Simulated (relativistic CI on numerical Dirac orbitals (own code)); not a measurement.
## One change at a time: Fm LXXXIX

Base calculation: Dirac-Coulomb-Breit CI, orbitals from a KLI potential per configuration, QED by a radiative potential, unscaled Slater integrals.

Configurations in the expansion (outside the closed core [Ne]): 3s2, 3s.3p, 3p2, 3s.3d, 3d2, 3p.3d, 3p.4s, 3s.4s, 3d.4s, 3s.4p, 3s.4d, 3s.4f, 3s.5s, 3s.5p, 4s2, 3s.5d. Levels of other configurations are missing.

Variants: (1) configuration mixing switched off. Shifts of the energy above 3s2 1S_0, in eV, for the lowest level and the first level of each name with at least 55 % of one term (blank where a level changes its place among those of its configuration and J or its character, or is not in the variant):

```
      Level     Base   Δ(1)
   3s2 1S_0     0.00   0.00
3s.3p 3P°_0   233.93  -4.02
3s.3p 3P°_1   258.87  -3.30
   3p2 3P_0   552.36  -6.77
3s.3p 3P°_2  1874.22  -4.03
3s.3p 1P°_1  1929.17  -1.80
   3p2 3P_1  2169.50  -3.98
 3s.3d 3D_1  2186.69  -4.65
3p.3d 3F°_2  2435.27  -4.60
 3s.3d 3D_3  2517.15  -4.53
 3s.3d 1D_2  2541.92  -7.21
   3p2 3P_2  3819.22  -4.45
   3p2 1S_0  3848.81  -1.99
3p.3d 3P°_1  4113.62  -4.86
3p.3d 3P°_0  4113.76  -4.88
   3d2 3F_2  4394.90  -4.95
3p.3d 3F°_4  4412.61  -4.54
   3d2 3P_0  4436.15  -6.32
3p.3d 3D°_3  4454.56  -4.43
3p.3d 1P°_1  4473.94  -5.87
   3d2 3F_3  4719.52  -4.62
   3d2 1G_4  4740.38  -4.62
```

At this charge energies of transitions that change n are usually good to better than 1 %, and those within a shell (Δn = 0) to a few per cent.

Ionisation energy from the two ground configurations alone: base 14839.6 eV. The NIST ASD value (theoretical) is 14800 eV.

LS names give the leading component of a level, which can be under half, so a name can repeat, a term be missing and a line seem to break the LS rules.

Time and hardware: of two timed runs behind this, the shorter took 0.45 s of wall time and the longer 0.47 s, on one thread (processor not recorded).
